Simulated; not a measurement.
Rb2+, configuration [Ar] 3d10 4s2 4p5. All-electron calculation, Dirac Kohn-Sham, HCTH/407, spin-unpolarised, spherical densities, point nucleus; open shells are shared between the two j in proportion to 2j + 1. Program: a radial shooting solver on a logarithmic mesh with Libxc functionals.

Unscreened Slater integrals over Kohn-Sham orbitals (hartree). Large and small components are both included. Empty in this configuration: 5s1/2.

integral             value
F0(4p3/2,4p3/2)    0.55016
F2(4p3/2,4p3/2)    0.28984
F0(4p3/2,4p1/2)    0.55532
G2(4p3/2,4p1/2)    0.29223
F0(4p3/2,4s1/2)    0.58743
G1(4p3/2,4s1/2)    0.39366
F0(4p3/2,3d5/2)    0.71478
F2(4p3/2,3d5/2)    0.15302
G1(4p3/2,3d5/2)   0.049925
G3(4p3/2,3d5/2)   0.046913
F0(4p3/2,5s1/2)    0.30972
G1(4p3/2,5s1/2)   0.028866
F0(4p1/2,4p1/2)    0.56066
F0(4p1/2,4s1/2)    0.59395
G1(4p1/2,4s1/2)    0.40164
F0(4p1/2,3d5/2)    0.72718
G3(4p1/2,3d5/2)   0.048979
F0(4p1/2,5s1/2)    0.31053
G1(4p1/2,5s1/2)   0.027752
F0(4s1/2,4s1/2)    0.63474
F0(4s1/2,3d5/2)    0.80872
G2(4s1/2,3d5/2)   0.067623
F0(4s1/2,5s1/2)    0.31552
G0(4s1/2,5s1/2)   0.017361
F0(3d5/2,3d5/2)     1.7465
F2(3d5/2,3d5/2)    0.84508
F4(3d5/2,3d5/2)    0.53356
F0(3d5/2,5s1/2)    0.33988
G2(3d5/2,5s1/2)  0.0093709
F0(5s1/2,5s1/2)    0.25198

Timing: the calculation behind this took 0.11 s (wall time) on one thread (processor not recorded).
